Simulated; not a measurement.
Wavefunction ladder for C$_{3}$H$_{5}$FGe (`[CH3][GeH2][C]#CF`)

Cartesian coordinates in Å:
```
C 0.166 -1.575 -0.465
Ge -0.861 0.060 -0.212
C 0.271 1.398 0.525
C 0.999 2.233 0.991
F 1.767 3.118 1.484
H -0.468 -2.356 -0.887
H 0.560 -1.919 0.491
H 0.999 -1.390 -1.144
H -1.406 0.590 -1.548
H -2.027 -0.159 0.765
```

Total charge 0; spin multiplicity 1. Correlated methods include outer-core shells of Ge, which these sets cover unevenly. Scalar relativity is left out up to krypton. The geometry is a stationary point of PBE0-D4/def2-TZVP. Frozen core, restricted reference.

```json
{"basis": "def2-SVP", "HF (Eh)": "-2290.80189", "MP2 corr.": "?", "CCSD corr.": "-0.83523", "(T)": "-0.02676", "CCSD(T) total": "?"}
{"basis": "def2-TZVPP", "HF (Eh)": "?", "MP2 corr.": "?", "CCSD corr.": "-1.00427", "(T)": "-0.04137", "CCSD(T) total": "?"}
{"basis": "def2-QZVPP", "HF (Eh)": "?", "MP2 corr.": "-1.29705", "CCSD corr.": "–", "(T)": "–", "CCSD(T) total": "–"}
```

Fill in the withheld values. (Estimate.)

The program gave: def2-SVP MP2 corr.: -0.80556; def2-SVP CCSD(T) total: -2291.66388; def2-TZVPP HF (Eh): -2291.32372; def2-TZVPP MP2 corr.: -0.98015; def2-TZVPP CCSD(T) total: -2292.36936; def2-QZVPP HF (Eh): -2291.37470.

Wall times of runs on this molecule (10 atoms): PBE0-D4/def2-SVP single point, 0.7 s; PBE0-D4/def2-TZVPP single point, 1.6 s; PBE0-D4/def2-QZVPP single point, 4.5 s; MP2/def2-QZVPP single point, 13 s; CCSD(T)/def2-TZVPP single point, 46 s; PBE0-D4/def2-TZVP vibrational analysis, 80 s. They ran on 4 threads of Intel Xeon 6975P-C. The hosts were shared, so the times are rough. The program was a development build.
